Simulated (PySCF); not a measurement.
Ionisation energy of Pa⁵²⁺ by level of theory

Pa⁵²⁺ [Kr] 4d3 [4d3/2^3, M_J = 3/2] → Pa⁵³⁺ [Kr] 4d2 [4d3/2^2, M_J = 2], as a difference of total energies. Computed with PySCF 2.14 in an even-tempered Gaussian basis (16 s from 8 bohr⁻², ratio 2.8; 14 p from 10 bohr⁻², ratio 2.8; 9 d from 10 bohr⁻², ratio 2.8; 3 f from 39 bohr⁻², ratio 3), with the two-component X2C-1e Hamiltonian. Correlated levels: [Ar] 3d10 frozen; the 90 highest virtual spinors dropped. "Screened" scales the spin-orbit matrix elements by Boettger's factors to mimic the two-electron term; Breit and QED terms are absent.

```json
{"method": "GHF (spin-free)", "ionisation energy (eV)": "3015.0"}
{"method": "GMP2 (spin-free)", "ionisation energy (eV)": "3014.9"}
{"method": "GHF (screened spin-orbit)", "ionisation energy (eV)": "3041.7"}
{"method": "GMP2 (screened spin-orbit)", "ionisation energy (eV)": "3042.1"}
```

Breit and QED terms and the two-electron picture change are absent.

The spin-free rows relax to the high-spin LS determinant and lack the spin-orbit shift.

The labels give the starting determinants; with spin-orbit coupling the two ends relaxed to ⟨J²⟩ = 3.76, ⟨L²⟩ = 7.65, ⟨S²⟩ = 2.20 and ⟨J²⟩ = 6.00, ⟨L²⟩ = 10.21, ⟨S²⟩ = 1.68.

For comparison: 3040 ± 4 eV (theoretical estimate listed by NIST; NIST Atomic Spectra Database, ionization energies).
